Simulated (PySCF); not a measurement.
**Simulated absorption spectrum**

Species: C4H8OSi.
SMILES with atom numbers: `[CH3:1][C:2]#[C:3][Si@H:4]([CH3:5])[OH:6]` (hydrogens: H7, H8, H9 on C1; H10 on Si4; H11, H12, H13 on C5; H14 on O6)

Cartesian coordinates in Å at the GFN2-xTB level; atoms count from 1:
```xyz
14
C4H8OSi angstrom
C      3.119    0.134    0.142
C      1.692   -0.104    0.140
C      0.503   -0.300    0.140
Si    -1.328   -0.579    0.137
C     -2.251    1.066    0.289
O     -1.794   -1.433    1.449
H      3.423    0.578   -0.806
H      3.658   -0.803    0.282
H      3.381    0.817    0.951
H     -1.675   -1.314   -1.088
H     -1.954    1.605    1.183
H     -2.050    1.704   -0.565
H     -3.323    0.905    0.341
H     -1.405   -2.276    1.661
```

Theory: TDDFT PBE0/def2-SVPD, vertical, gas phase, core orbitals frozen in the response (PySCF).

Computed states:

```tsv
state	E (eV)	f
S1	5.90	0.0011
S2	6.24	0.0064
S3	6.38	0.0026
S4	7.05	0.012
S5	7.16	0.035
S6	7.31	0.012
```

Broadening: Gaussians 0.5 eV wide at half height, area fixed by f = 4.319×10⁻⁹ ∫ε dν̃. The width is an assumption, not a result. The curve ends short of the highest state used, and states not computed would add to its high-energy end.

Task: What does the envelope look like, and where are its maxima?

Result: 
| λ (nm) | ε (L mol⁻¹ cm⁻¹) |
| --- | --- |
| 184.9 | 467 |
| 187.3 | 314 |
| 189.7 | 305 |
| 192.1 | 366 |
| 194.6 | 439 |
| 197.0 | 476 |
| 199.4 | 466 |
| 201.8 | 414 |
| 204.2 | 339 |
| 206.7 | 256 |
| 209.1 | 187 |
| 211.5 | 132 |
| 213.9 | 91 |
| 216.3 | 61 |
| 218.8 | 40 |
| 221.2 | 25 |
| 223.6 | 15 |
| 226.0 | 9 |
| 228.5 | 5 |
| 230.9 | 2 |
| 233.3 | 1 |
| 235.7 | 1 |
| 238.1 | 0 |
| 240.6 | 0 |

Maxima: 198 nm (6.27 eV), ε about 480, made up of S2 (71%) and S3 (26%) (ε in L mol⁻¹ cm⁻¹; maxima over ε = 5, shares over 10%). At its high-energy end, 6.71 eV, the curve is still rising (ε about 480, from S4 and S5).

Task: Coming from long wavelengths, where does ε first pass 100 L mol⁻¹ cm⁻¹?

Result: At about 213 nm (5.81 eV), 0.09 eV below S1.

Task: Does any computed singlet lie in the visible range?

Result: No computed singlet lies in the visible range (380 to 750 nm); the lowest, at 210 nm, stands 2.64 eV above its violet end (3.26 eV).

Task: On this curve, what absorbance would a 10⁻⁵ mol/L sample give at 222 nm over a 1 cm path?

Result: 222 nm is 5.585 eV, where ε is about 21 L mol⁻¹ cm⁻¹, so A = ε c l ≈ 0.00021 (Beer–Lambert, with the gas-phase spectrum and the assumed width).

One conformer stands for the species.

Cost: the TDDFT PBE0/def2-SVPD run behind this (14 atoms in its input) needed 33 s of wall time on one thread of Arm Neoverse N1, with a peak memory of 0.77 GiB. The host was shared with other jobs.
